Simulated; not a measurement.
Reaction (formal exchange of groups at a Ga–N bond): `[NH2][Ga]([OH])[OH]` + `CCCCF` → `[OH][Ga]([OH])[CH2]F` + `CCCN`

Isolated molecules relaxed with PBE0-D4/def2-TZVP; ΔE leaves out vibrations. CBS: MP2 limit from def2 TZ/QZ plus the TZ coupled-cluster correction, frozen cores. For Ga outer-core shells are correlated without core-valence functions, which leaves a few kJ/mol of doubt a bond. Scalar relativity is left out up to krypton. Each species was taken in one conformer, which may not be the lowest.

```
               species  SCS-MP2/def2-QZVPP energy (Eh)
 `[NH2][Ga]([OH])[OH]`                     -2131.16160
               `CCCCF`                      -257.29420
`[OH][Ga]([OH])[CH2]F`                     -2214.23694
                `CCCN`                      -174.17514
```

**Question.** Work out ΔE.

**Answer.** ΔE = (-2214.23694) + (-174.17514) − (-2131.16160) − (-257.29420) = 0.04372 Eh = +114.8 kJ/mol. CCSD(T)/CBS gives +110.6 kJ/mol.

Largest T1 diagnostic among the species: 0.014.

In def2-TZVPP, CCSD(T) changes the Hartree–Fock value by −8.9 kJ/mol (the triples alone add −1.6 kJ/mol) and MP2 changes it by −3.3 kJ/mol. From PBE to PBE0 (25 % exact exchange), in def2-TZVPP and without D4, ΔE moves by +8.5 kJ/mol.

Wall-clock times of runs on species here (8 to 14 atoms): PBE0-D4/def2-TZVPP single point (4 runs), 1.7 to 3.3 s each; PBE0-D4/def2-TZVP vibrational analysis (2 runs), 74 s to 3.5 min each. They ran on 4 threads of Arm Neoverse V1 or Arm Neoverse V2 (where recorded). Some hosts were shared, and the program was a development build.
